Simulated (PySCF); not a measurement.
C$_{4}$H$_{12}$Cl$_{2}$Ga$_{2}$, singlet, at a GFN2-xTB geometry (such geometries of metal compounds can be far from the true shape). Base run: HF/3-21G (PySCF).

The PySCF input:
```python
from pyscf import gto, scf

mol = gto.Mole()
mol.atom = '''
    Ga    1.698373   -0.036796   -0.006705
    Ga   -1.698373    0.036796    0.006705
    Cl    0.034612    1.592949   -0.002455
    C     2.452332   -0.053099    1.876177
    H     3.045446   -0.952727    2.060738
    H     1.639100   -0.028000    2.608014
    H     3.096468    0.811515    2.056610
    C     2.437581   -0.053137   -1.895382
    H     3.053050   -0.938122   -2.076767
    H     3.056862    0.826809   -2.088527
    H     1.618213   -0.056149   -2.620733
    Cl   -0.034612   -1.592949    0.002455
    C    -2.437581    0.053137    1.895382
    H    -3.056862   -0.826809    2.088527
    H    -3.053050    0.938122    2.076767
    H    -1.618213    0.056149    2.620733
    C    -2.452332    0.053099   -1.876177
    H    -3.096468   -0.811515   -2.056610
    H    -1.639100    0.028000   -2.608014
    H    -3.045446    0.952727   -2.060738
'''
mol.basis = '3-21g'
mol.charge = 0
mol.spin = 0
mol.verbose = 4
mol.build()

mf = scf.RHF(mol)
mf.kernel()
mf.analyze()
```

The base run was repeated with changes; each row names its change, and settings that it needs were set with it.

| change | ΔE vs base (mEh) | fitting functions |
|---|---|---|
| base | 0.000 | - |
| auxbasis = cc-pvdz-jkfit | 1001.0 | 1122 |
| auxbasis = autoaux | -1.001 | 1130 |
| auxbasis = cc-pvtz-jkfit | 0.428 | 1332 |
| exchange = seminumerical (SGX) (with mf = sgx.sgx_fit(mf, auxbasis='def2-universal-jfit'); with mf.with_df.dfj = True) | -9.162 | 546 |
| only_dfj = on; auxbasis = def2-universal-jfit | -9.411 | 546 |
| auxbasis = def2-tzvp-ri | -5259.9 | 1028 |
| auxbasis = even-tempered beta=1.6 | -1.384 | 1354 |
| auxbasis = def2-universal-jkfit | 1.782 | 1304 |
| auxbasis = cc-pvqz-jkfit | 0.481 | 1768 |

A fitting set is made for a task (jfit for Coulomb, jkfit for Coulomb and exchange, ri for correlation) and for a family of orbital bases.
